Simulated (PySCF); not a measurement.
## Dipole polarisabilities along the alkali metals

Calculated with PySCF 2.14 for the ground configurations, without spin-orbit coupling: coupled response for Hartree-Fock and DFT. Mean α in bohr³, C₆ of like pairs in atomic units.

```csv
species,α UHF,α PBE,α PBE0,α recommended (Schwerdtfeger and Nagle),C₆ UHF,C₆ PBE,C₆ PBE0
"Li [He] 2s1 (aug-cc-pVDZ-DK, spin-free X2C)",168.6,143.2,147.3,164.1,1457,1140,1190
"K [Ar] 4s1 (aug-cc-pVDZ-X2C, spin-free X2C)",399.4,320.5,343.8,289.7 ± 0.3,6238,4526,5020
"Rb [Kr] 5s1 (aug-cc-pVDZ-X2C, spin-free X2C)",472.3,364.3,394.6,319.8 ± 0.3,8278,5720,6418
"Cs [Xe] 6s1 (aug-cc-pVDZ-X2C, spin-free X2C)",647.7,479.9,526.5,400.9 ± 0.7,13610,8964,10220
"Fr [Rn] 7s1 (aug-cc-pVDZ-X2C, spin-free X2C)",521.9,377.4,408.0,317.8 ± 2.4,10390,6676,7439
```

Hartree-Fock lacks correlation. All values carry a basis error.
